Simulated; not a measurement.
Neutral aluminium, 13 electrons, occupied as [Ne] 3s2 3p1. All-electron calculation, scalar-relativistic Kohn-Sham, B86b exchange with PBE correlation, spin-polarised, spherical densities, finite nucleus; open shells are filled with parallel spins first; Fermi nuclear charge, rms radius 3.061 fm. Program: a radial shooting solver on a logarithmic mesh with Libxc functionals.

Local quantities along the radius. ELF = 1/(1 + alpha^2) is the electron localisation function; alpha = (tau - tau_W)/tau_unif compares the Pauli kinetic energy density with that of the uniform gas (summed over spins); -r V(r) is the screened charge that the Kohn-Sham potential of spin up presents (atomic units). tau is taken from the large components.

| r (bohr) | ELF | alpha | -r V(r) |
|---|---|---|---|
| 0.007338 | 1.000 | 0.008752 | 12.79 |
| 0.009479 | 1.000 | 0.009395 | 12.71 |
| 0.01224 | 1.000 | 0.01033 | 12.62 |
| 0.01582 | 1.000 | 0.01170 | 12.49 |
| 0.02043 | 1.000 | 0.01378 | 12.34 |
| 0.02639 | 1.000 | 0.01704 | 12.13 |
| 0.03409 | 0.999 | 0.02248 | 11.88 |
| 0.04404 | 0.999 | 0.03220 | 11.56 |
| 0.05689 | 0.997 | 0.05126 | 11.16 |
| 0.07348 | 0.991 | 0.09304 | 10.69 |
| 0.09492 | 0.963 | 0.1969 | 10.13 |
| 0.1226 | 0.812 | 0.4812 | 9.479 |
| 0.1584 | 0.413 | 1.192 | 8.732 |
| 0.2046 | 0.199 | 2.004 | 7.874 |
| 0.2622 | 0.292 | 1.558 | 7.010 |
| 0.3387 | 0.619 | 0.7843 | 6.111 |
| 0.4375 | 0.819 | 0.4695 | 5.152 |
| 0.5651 | 0.867 | 0.3915 | 4.221 |
| 0.73 | 0.826 | 0.4583 | 3.396 |
| 0.943 | 0.561 | 0.8841 | 2.700 |
| 1.218 | 0.116 | 2.755 | 2.134 |
| 1.574 | 0.113 | 2.796 | 1.639 |
| 2.033 | 0.693 | 0.6655 | 1.439 |
| 2.626 | 0.894 | 0.3449 | 1.176 |
| 3.392 | 0.817 | 0.4739 | 0.9128 |
| 4.381 | 0.550 | 0.9040 | 0.6603 |
| 5.659 | 0.202 | 1.986 | 0.4865 |
| 7.311 | 0.042 | 4.778 | 0.3798 |
| 9.443 | 0.005 | 14.10 | 0.2672 |
| 12.2 | 0.000 | 61.91 | 0.1547 |

On this mesh the ELF has minima near r = 0.20, 1.4 bohr, which separate the shells, and maxima near 0.57 (0.87), 2.6 (0.89).

Self-consistent cycle (total energy in hartree, residual of the potential): 1: -242.644345, 1e+00; 2: -242.750089, 8e-01; 3: -242.809360, 1e-01; 4: -242.810300, 1e-02; 5: -242.810309, 5e-03; 6: -242.810314, 1e-03; 7: -242.810313, 2e-05; 8: -242.810313, 3e-05; 9: -242.810313, 4e-06; 10: -242.810313, 2e-06; 11: -242.810313, 3e-07; 12: -242.810313, 7e-07; 13: -242.810313, 3e-07; 14: -242.810313, 2e-07; 15: -242.810313, 1e-08; 16: -242.810313, 6e-09; 17: -242.810313, 7e-09; 18: -242.810313, 2e-09.

Cost: the run behind this took 0.21 s on one thread (processor not recorded).
